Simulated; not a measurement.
Removal energies from neutral curium, [Rn] 5f(5/2: 6, 7/2: 2) 7s2, by Delta-SCF beside the eigenvalue of the level emptied. Method: Dirac Kohn-Sham, BLYP, spin-unpolarised, spherical densities, finite nucleus; Fermi nuclear charge, rms radius of each element as measured or else 0.836 A^(1/3) + 0.57 fm; computed with a radial shooting solver on a logarithmic mesh with Libxc functionals. Sub-shells are occupied by j as written (lower j first in brackets).

[
 {"removed from": "7s1/2", "final configuration": "[Rn] 5f(5/2: 6, 7/2: 2) 7s1", "Delta-SCF (eV)": "6.423", "-eigenvalue (eV)": "3.807"},
 {"removed from": "5f7/2", "final configuration": "[Rn] 5f(5/2: 6, 7/2: 1) 7s2", "Delta-SCF (eV)": "7.340", "-eigenvalue (eV)": "1.921"},
 {"removed from": "5f5/2", "final configuration": "[Rn] 5f(5/2: 5, 7/2: 2) 7s2", "Delta-SCF (eV)": "8.733", "-eigenvalue (eV)": "3.204"},
 {"removed from": "6p3/2", "final configuration": "[Hg] 5f(5/2: 6, 7/2: 2) 6p(1/2: 2, 3/2: 3) 7s2", "Delta-SCF (eV)": "25.022", "-eigenvalue (eV)": "20.379"}
]

Cost: 5 timed runs behind this took 0.25 to 0.27 s of wall time each (median 0.27 s), on one thread (processor not recorded).
